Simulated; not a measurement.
Coupled-cluster diagnostics for B₂C₄.

Geometry of the singlet (r2SCAN-D4/def2-SVP):

```xyz
6

B     0.4572    0.2354    3.3291
B    -0.6504   -0.8022   -3.2063
C     0.1886    0.5189    1.8455
C    -0.0086    0.0007   -0.6852
C     0.0942    0.2506    0.6308
C    -0.0811   -0.2033   -1.9139
```

Correlated methods freeze 6 core orbitals. Another isomer (singlet) lies 0.84 eV lower at PBE0-D4/def2-TZVP; other spin states weren't run for this one.

Question: Estimate the CCSD(T) correlation energy, the shares of MP2 and (T), T1 and the reference's ⟨S²⟩ for: charge 0, singlet, own geometry in def2-TZVPP; and the rough time on 4 threads of Arm Neoverse V2 on a shared host.

Answer: 
| state | basis | correlation (eV) | MP2 share (%) | (T) share (%) | T1 | ⟨S²⟩ (pure) | wall time | remarks |
| --- | --- | --- | --- | --- | --- | --- | --- | --- |
| charge 0, singlet, own geometry | def2-TZVPP | -21.603 | 90.5 | 6.2 | 0.019 | 0.00 (0.00) | 29 s | restricted SCF unstable |
Customary marks for T1 are 0.02 (closed shells), 0.045 (open shells) and about 0.05 (3d metals). T1 stays under 0.02 throughout.
